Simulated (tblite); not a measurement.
Species: C7H4F2O.
Bonds: C1–C2 (double), C2–C3, C3–F4, C3–C5 (double), C5–C6, C6–O7 (double), C6–C8, C8–C9 (double), C9–F10, C2–C9. Hydrogens: H11, H12 on C1; H13 on C5; H14 on C8.

Computed with GFN2-xTB (tblite), gas phase: Langevin dynamics at 200 K from the optimised GFN2-xTB geometry, time step 0.5 fs, friction 0.01 fs⁻¹, 2000 steps. The instantaneous temperature is 2·E(kin)/(3Nk) with all 3N coordinates.

```
t (fs)  T (K)  E(pot) above start (eV)  C1=C2 (Å)  C2–C3 (Å)  C3–F4 (Å)  C3=C5 (Å)  C5–C6 (Å)  C1–H11 (Å)
     0    155                    0.000      1.343      1.454      1.343      1.338      1.468       1.077
    25    128                    0.178      1.360      1.457      1.364      1.347      1.450       1.091
    50    134                    0.116      1.345      1.464      1.333      1.347      1.445       1.075
    75    146                    0.179      1.316      1.456      1.332      1.337      1.460       1.060
   100    209                    0.188      1.348      1.459      1.347      1.337      1.456       1.080
   125    129                    0.337      1.356      1.467      1.385      1.320      1.459       1.073
   150    227                    0.225      1.347      1.455      1.351      1.335      1.504       1.078
   175    214                    0.301      1.320      1.450      1.318      1.354      1.487       1.077
   200    198                    0.407      1.339      1.508      1.352      1.349      1.441       1.066
   225    208                    0.408      1.338      1.459      1.349      1.342      1.461       1.095
   250    235                    0.225      1.359      1.432      1.317      1.330      1.481       1.085
   275    171                    0.354      1.354      1.503      1.348      1.339      1.464       1.049
   300    181                    0.254      1.311      1.476      1.336      1.323      1.428       1.095
   325    100                    0.389      1.323      1.478      1.329      1.356      1.485       1.080
   350    207                    0.322      1.347      1.503      1.314      1.340      1.450       1.067
   375    200                    0.342      1.356      1.520      1.340      1.342      1.453       1.081
   400    180                    0.317      1.346      1.487      1.315      1.339      1.468       1.073
   425    201                    0.444      1.334      1.507      1.309      1.336      1.428       1.080
   450    239                    0.412      1.328      1.526      1.305      1.330      1.466       1.090
   475    197                    0.423      1.334      1.486      1.314      1.341      1.502       1.062
   500    215                    0.320      1.347      1.470      1.343      1.359      1.465       1.097
   525    203                    0.326      1.382      1.488      1.346      1.346      1.447       1.077
   550    194                    0.295      1.362      1.451      1.326      1.325      1.478       1.062
   575    242                    0.333      1.328      1.455      1.342      1.333      1.485       1.104
   600    184                    0.328      1.313      1.469      1.342      1.339      1.480       1.099
   625    179                    0.277      1.321      1.438      1.357      1.356      1.479       1.033
   650    193                    0.279      1.352      1.433      1.372      1.346      1.457       1.109
   675    186                    0.246      1.362      1.438      1.398      1.319      1.469       1.095
   700    138                    0.289      1.342      1.399      1.365      1.340      1.504       1.032
   725    157                    0.343      1.330      1.437      1.351      1.370      1.464       1.101
   750    220                    0.217      1.313      1.418      1.356      1.339      1.461       1.094
   775    138                    0.312      1.356      1.466      1.333      1.348      1.538       1.038
   800    172                    0.262      1.349      1.456      1.351      1.337      1.481       1.089
   825    163                    0.277      1.341      1.458      1.358      1.352      1.437       1.085
   850    193                    0.240      1.339      1.460      1.347      1.365      1.467       1.073
   875    134                    0.326      1.341      1.480      1.340      1.319      1.463       1.084
   900    229                    0.182      1.348      1.461      1.342      1.326      1.447       1.061
   925    159                    0.341      1.364      1.464      1.337      1.364      1.440       1.100
   950    140                    0.461      1.322      1.462      1.335      1.355      1.471       1.092
   975    190                    0.296      1.327      1.486      1.349      1.324      1.463       1.083
  1000    174                    0.219      1.336      1.473      1.347      1.330      1.466       1.073
```

**Question.** From 500 fs on, how do temperature and potential energy compare with equipartition?

**Answer.** The mean temperature of these 21 frames is 181 K against the target 200 K, and the mean potential energy 0.29 eV against 36 × kT/2 = 0.31 eV for 36 classical harmonic modes. For 14 atoms in a canonical ensemble the temperature itself scatters by T·√(2/(3N)) = 44 K; here its standard deviation is 30 K. The whole run lasts only 10 friction times of 100 fs, so these averages carry a wide statistical error.

**Question.** What are the kinetic and total energies of the listed frame with the highest potential energy?

**Answer.** The one at 950 fs, 0.461 eV above the start. Its kinetic energy is 3NkT/2 = 0.254 eV at 140 K, so the sum is 0.71 eV; over the listed frames the sum runs from 0.28 to 0.84 eV, since the thermostat adds and removes energy.

**Question.** How much do the listed bonds fluctuate from 500 fs on?

**Answer.** 
```json
{"bond": "C1=C2", "at the start (Å)": "1.343", "mean (Å)": "1.342", "standard deviation (Å)": "0.017"}
{"bond": "C2–C3", "at the start (Å)": "1.454", "mean (Å)": "1.455", "standard deviation (Å)": "0.021"}
{"bond": "C3–F4", "at the start (Å)": "1.343", "mean (Å)": "1.349", "standard deviation (Å)": "0.015"}
{"bond": "C3=C5", "at the start (Å)": "1.338", "mean (Å)": "1.343", "standard deviation (Å)": "0.015"}
{"bond": "C5–C6", "at the start (Å)": "1.468", "mean (Å)": "1.470", "standard deviation (Å)": "0.022"}
{"bond": "C1–H11", "at the start (Å)": "1.077", "mean (Å)": "1.080", "standard deviation (Å)": "0.022"}
```

The motion is classical and holds no zero-point motion.

What follows is the cost of the whole dynamics run. The run took 20 s wall on an Arm Neoverse N1 with one thread (shared host), and the process peaked at 0.18 GiB of memory.
